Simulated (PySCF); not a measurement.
BBr3 (SMILES BrB(Br)Br), singlet, at a GFN2-xTB geometry.

The PySCF input:
```python
from pyscf import gto, scf, dft

mol = gto.Mole()
mol.atom = '''
    B     0.018083   -0.019782   -0.037610
    Br   -1.507311   -1.111182   -0.137553
    Br    0.019712    1.666704   -0.864490
    Br    1.485016   -0.552696    1.007416
'''
mol.basis = 'sto-3g'
mol.charge = 0
mol.spin = 0
mol.verbose = 4
mol.build()

mf = dft.RKS(mol)
mf.xc = 'lda,vwn'
mf = mf.density_fit(auxbasis='def2-universal-jkfit')
mf.kernel()
```

Q: What HOMO energy does DF-SVWN5/STO-3G run with PySCF give?

A: -4.18 eV

Q: Predict the number of basis functions from DF-SVWN5/STO-3G.

A: 59
